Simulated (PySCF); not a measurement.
Ge(H)3(OH) (GeH4O), SMILES [OH][GeH3]. Atoms are numbered in the order given.

```xyz
6

Ge    -0.0035     0.3411     0.0000
O      0.1136    -1.4381     0.0000
H     -0.7521     0.8181     1.2596
H      1.4518     0.8160     0.0000
H     -0.7521     0.8181    -1.2596
H     -0.7458    -1.8642     0.0000
```
Charge 0, spin multiplicity 1.

Geometry: PBE0-D3(BJ)/def2-TZVP.

Calculation: PySCF with ωB97X/def2-TZVPD.

Mulliken values depend strongly on the basis, most of all with diffuse functions as here. Atomic charges (e):

```csv
atom,meta-Löwdin,Mulliken,IAO
Ge1,0.67,0.36,0.78
O2,-0.74,-0.53,-0.79
H3,-0.09,-0.05,-0.12
H4,-0.07,-0.03,-0.10
H5,-0.09,-0.05,-0.12
H6,0.33,0.30,0.36
```
